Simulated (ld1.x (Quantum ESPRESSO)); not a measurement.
# Logarithmic derivatives: gold (Au), TM

gold, norm-conserving Troullier–Martins (Kleinman–Bylander form), made with ld1.x (Quantum ESPRESSO) 7.5 (PBE, scalar-relativistic). Core [Kr] 4d10 4f14 5s2, reference 5p6 5d9 6s0 6p0 (charge +2). Waves: 5p (bound): rc 1.20 bohr; 5d (bound): rc 2.15 bohr; 5f channel at 0.1 Ry: rc 2.00 bohr; 6s (bound, empty): rc 2.25 bohr. Local part: the s channel. Core correction: a·sin(br)/r model core inside 0.90 bohr.

The phase is arctan(r·u′/u) with u = r·R(r), unwrapped; energies in Ry, scanned from -8 to 5 Ry. A pole is an energy at which the radial function vanishes at the test radius. The pseudo phase is shifted by a multiple of π to meet the all-electron one at the reference energy, and phase errors are pseudo minus all-electron; the curves can meet again beyond the range given. Levels narrower than the energy grid can be missing from the lists of poles. Where the grid stepped over a known ghost or core level, its pole and its step of π were put in at the level’s energy.

```tsv
channel	radius (bohr)	reference energy (Ry)	poles, all-electron	poles, pseudo	unbroken range about the reference energy with phases within 0.05 rad	phase error 1 Ry above the reference energy (rad)
s	2.46	-1.67	0.62	0.49	below 2.2	-0.005
p	2.46	-5.98	-5.92, 2.57	-5.92, 4.57	below -2.4	+0.004
d	2.46	-2.01	-1.61	-1.60	below 0.1	+0.012
f	2.46	0.10	-7.56, 2.65	2.77	-7.5 to 4.1	+0.008
```

Phases in the f channel:

```csv
E (Ry),all-electron,pseudo
-8.00,4.567,1.426
-7.76,4.564,1.424
-7.52,1.424,1.421
-7.28,1.419,1.419
-7.04,1.416,1.416
-6.80,1.413,1.413
-6.56,1.411,1.411
-6.32,1.407,1.407
-6.08,1.404,1.404
-5.84,1.401,1.401
-5.60,1.397,1.397
-5.36,1.393,1.393
-5.12,1.389,1.389
-4.88,1.385,1.385
-4.64,1.380,1.380
-4.40,1.375,1.375
-4.16,1.369,1.369
-3.92,1.363,1.363
-3.68,1.356,1.356
-3.44,1.349,1.349
-3.20,1.340,1.341
-2.96,1.331,1.331
-2.72,1.321,1.321
-2.48,1.309,1.310
-2.24,1.296,1.296
-2.00,1.280,1.280
-1.76,1.262,1.262
-1.52,1.240,1.240
-1.28,1.212,1.213
-1.04,1.179,1.179
-0.80,1.135,1.135
-0.56,1.075,1.076
-0.32,0.991,0.992
-0.08,0.864,0.864
0.16,0.656,0.656
0.40,0.303,0.304
0.64,-0.218,-0.214
0.88,-0.711,-0.704
1.12,-1.027,-1.019
1.36,-1.214,-1.205
1.60,-1.332,-1.323
1.84,-1.413,-1.403
2.08,-1.472,-1.461
2.32,-1.519,-1.506
2.56,-1.557,-1.543
2.80,-1.591,-1.574
3.04,-1.621,-1.602
3.28,-1.651,-1.627
3.52,-1.680,-1.651
3.76,-1.711,-1.675
4.00,-1.744,-1.700
4.24,-1.783,-1.725
4.48,-1.831,-1.753
4.72,-1.892,-1.784
4.96,-1.978,-1.821
```

Cost: the calculation behind this needed 1.5 s on one thread (processor not recorded).
